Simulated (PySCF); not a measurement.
Intended: osmium atom (Os), quintet (core potentials on Os), TPSS/def2-SVPD (PySCF).

Input for PySCF:
```python
from pyscf import gto, scf, dft

mol = gto.Mole()
mol.atom = '''
    Os    0.000000    0.000000    0.000000
'''
mol.basis = 'def2-svpd'
mol.ecp = {'Os': 'def2-svpd'}
mol.charge = 0
mol.spin = 4
mol.verbose = 4
mol.build()

mf = dft.UKS(mol)
mf.xc = 'tpss,lyp'
mf.kernel()
```

It wrote (shortened):

```
PySCF version 2.14.0

[INPUT] verbose = 4
[INPUT] num. atoms = 1
[INPUT] num. electrons = 16
[INPUT] charge = 0
[INPUT] spin (= nelec alpha-beta = 2S) = 4
[INPUT] symmetry False subgroup None
[INPUT] Mole.unit = angstrom
[INPUT] Symbol           X                Y                Z      unit          X                Y                Z       unit  Magmom
[INPUT]  1 Os     0.000000000000   0.000000000000   0.000000000000 AA    0.000000000000   0.000000000000   0.000000000000 Bohr   0.0

nuclear repulsion = 0
number of shells = 13
number of NR pGTOs = 60
number of NR cGTOs = 35
basis = def2-svpd
ecp = {'Os': 'def2-svpd'}

******** <class 'pyscf.dft.uks.UKS'> ********
method = UKS
initial guess = minao
damping factor = 0
level_shift factor = 0
DIIS = <class 'pyscf.scf.diis.CDIIS'>
diis_start_cycle = 1
diis_space = 8
diis_damp = 0
SCF conv_tol = 1e-09
SCF conv_tol_grad = None
SCF max_cycles = 50
direct_scf = True
direct_scf_tol = 1e-13
number electrons alpha = 10  beta = 6
XC library pyscf.dft.libxc version 7.1.2
    S. Lehtola, C. Steigemann, M. J. T. Oliveira, and M. A. L. Marques,  SoftwareX 7, 1–5 (2018)
XC functionals = tpss,lyp
    J. Tao, J. P. Perdew, V. N. Staroverov, and G. E. Scuseria,  Phys. Rev. Lett. 91, 146401 (2003)
    J. P. Perdew, J. Tao, V. N. Staroverov, and G. E. Scuseria,  J. Chem. Phys. 120, 6898 (2004)
    C. Lee, W. Yang, and R. G. Parr,  Phys. Rev. B 37, 785 (1988)
    B. Miehlich, A. Savin, H. Stoll, and H. Preuss,  Chem. Phys. Lett. 157, 200 (1989)
radial grids:
    Treutler-Ahlrichs [JCP 102, 346 (1995); DOI:10.1063/1.469408] (M4) radial grids

becke partition: Becke, JCP 88, 2547 (1988); DOI:10.1063/1.454033
pruning grids: <function nwchem_prune>
grids dens level: 3
symmetrized grids: False
atomic radii adjust function: <function treutler_atomic_radii_adjust>
small_rho_cutoff = 0
Set gradient conv threshold to 3.16228e-05
tot grids = 24312
init E= -78.6769950551526

cycle= 1 E= -90.279073571873  delta_E= -11.6  |g|= 0.455  |ddm|= 5.67
cycle= 2 E= -88.97569702655  delta_E=  1.3  |g|= 1.23  |ddm|= 2.77
cycle= 3 E= -90.434138909504  delta_E= -1.46  |g|=  0.1  |ddm|= 2.25
cycle= 4 E= -90.4380027930951  delta_E= -0.00386  |g|= 0.0517  |ddm|= 0.254
cycle= 5 E= -90.439384047221  delta_E= -0.00138  |g|= 0.0223  |ddm|= 0.0958
cycle= 6 E= -90.439966748882  delta_E= -0.000583  |g|= 0.00836  |ddm|= 0.133
cycle= 7 E= -90.4400949378827  delta_E= -0.000128  |g|= 0.00912  |ddm|= 0.0795
cycle= 8 E= -90.440116797512  delta_E= -2.19e-05  |g|= 0.00812  |ddm|= 0.011
cycle= 9 E= -90.4402062653254  delta_E= -8.95e-05  |g|= 0.00117  |ddm|= 0.105
cycle= 10 E= -90.4402073667487  delta_E= -1.1e-06  |g|= 0.000384  |ddm|= 0.00716
cycle= 11 E= -90.4402074582564  delta_E= -9.15e-08  |g|= 9.87e-05  |ddm|= 0.00143
cycle= 12 E= -90.4402074655844  delta_E= -7.33e-09  |g|= 2.59e-05  |ddm|= 0.000451
cycle= 13 E= -90.4402074665137  delta_E= -9.29e-10  |g|= 8e-06  |ddm|= 0.000194
Extra cycle  E= -90.4402074667917  delta_E= -2.78e-10  |g|= 6.37e-06  |ddm|= 6.66e-05
converged SCF energy = -90.4402074667917  <S^2> = 6.0087003  2S+1 = 5.0034789
```

Diagnose this run.

The correlation part of another functional was typed. The run ends without an error, but with the wrong result: -90.44021 Eh against -90.53878 Eh for the correct input (61.85 kcal/mol). Signs: functional in use tpss,lyp in place of tpss. Mend: 'tpss'.
```diff
 mf = dft.UKS(mol)
-mf.xc = 'tpss,lyp'
+mf.xc = 'tpss'
 mf.kernel()
```
